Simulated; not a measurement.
Neutral flerovium, 114 electrons, occupied as [Rn] 5f14 6d10 7s2 7p2 (a chosen configuration; the ground configuration is not known).

Calculated with a radial shooting solver on a logarithmic mesh with Libxc functionals: scalar-relativistic Kohn-Sham, LDA (Slater exchange, Perdew-Zunger correlation), spin-polarised, spherical densities, finite nucleus; open shells are filled with parallel spins first (spin-orbit coupling, left out, can overturn this in heavy ions); Fermi nuclear charge, rms radius 6.1 fm (estimated from 0.836 A^(1/3) + 0.57 fm).

Energy parts (Ry):
| part | energy |
|---|---|
| total | -98415.0347 |
| kinetic | 132322.5099 |
| electron-nucleus | -264177.0275 |
| Hartree | 34806.4999 |
| exchange-correlation | -1367.0170 |

Orbitals (lengths in bohr, moments of r in powers of bohr):
| orbital | occ. | eigenvalue (Ry) | <1/r> | <r^2> |
|---|---|---|---|---|
| 1s up | 1 | -14823.30 | 196.1 | 0.0001319 |
| 1s down | 1 | -14823.30 | 196.1 | 0.0001319 |
| 2s up | 1 | -3045.168 | 46.29 | 0.001913 |
| 2s down | 1 | -3045.167 | 46.29 | 0.001913 |
| 2p up | 3 | -2258.383 | 32.16 | 0.002035 |
| 2p down | 3 | -2258.382 | 32.16 | 0.002035 |
| 3s up | 1 | -819.8640 | 16.40 | 0.01251 |
| 3s down | 1 | -819.8635 | 16.40 | 0.01251 |
| 3p up | 3 | -610.5533 | 12.60 | 0.01527 |
| 3p down | 3 | -610.5528 | 12.60 | 0.01527 |
| 3d up | 5 | -488.0615 | 11.29 | 0.01310 |
| 3d down | 5 | -488.0611 | 11.29 | 0.01310 |
| 4s up | 1 | -236.3459 | 7.155 | 0.05582 |
| 4s down | 1 | -236.3453 | 7.155 | 0.05582 |
| 4p up | 3 | -168.6751 | 5.738 | 0.07167 |
| 4p down | 3 | -168.6745 | 5.738 | 0.07167 |
| 4d up | 5 | -122.1446 | 5.120 | 0.07739 |
| 4d down | 5 | -122.1440 | 5.120 | 0.07739 |
| 4f up | 7 | -79.57219 | 4.754 | 0.06958 |
| 4f down | 7 | -79.57157 | 4.754 | 0.06958 |
| 5s up | 1 | -62.54592 | 3.403 | 0.2134 |
| 5s down | 1 | -62.54486 | 3.403 | 0.2134 |
| 5p up | 3 | -39.84399 | 2.753 | 0.2898 |
| 5p down | 3 | -39.84288 | 2.753 | 0.2898 |
| 5d up | 5 | -22.76747 | 2.353 | 0.3703 |
| 5d down | 5 | -22.76606 | 2.353 | 0.3703 |
| 5f up | 7 | -7.23816 | 1.926 | 0.5242 |
| 5f down | 7 | -7.23632 | 1.926 | 0.5241 |
| 6s up | 1 | -11.96565 | 1.563 | 0.8663 |
| 6s down | 1 | -11.96294 | 1.563 | 0.8663 |
| 6p up | 3 | -5.71346 | 1.198 | 1.365 |
| 6p down | 3 | -5.71036 | 1.198 | 1.363 |
| 6d up | 5 | -1.27400 | 0.8366 | 2.772 |
| 6d down | 5 | -1.25933 | 0.8418 | 2.724 |
| 7s up | 1 | -1.16812 | 0.5878 | 5.345 |
| 7s down | 1 | -1.12663 | 0.5950 | 5.226 |
| 7p up | 2 | -0.27740 | 0.3540 | 14.42 |
| 7p down | 0 | -0.21011 | 0.3517 | 15.18 |

The highest occupied level is 7p up at -3.774 eV. The density falls to 0.001 e/bohr^3 at r = 4.83 bohr. The electron density at the nucleus is 4.863e+07 e/bohr^3 (large components only). The spin density at the nucleus is -86.31 e/bohr^3 (1s -2.08, 2s 0.88, 3s 0.39, 4s -0.03, 5s 0.11, 6s 0.35, 7s -85.91). Summed over all electrons, <r^2> = 92.58 bohr^2, which gives a Langevin (diamagnetic) susceptibility term of -73.3 x 10^-6 cm^3/mol. Spin moment in Bohr magnetons: 2.

Run time: the calculation behind this took 0.55 s of wall time on one thread (processor not recorded).
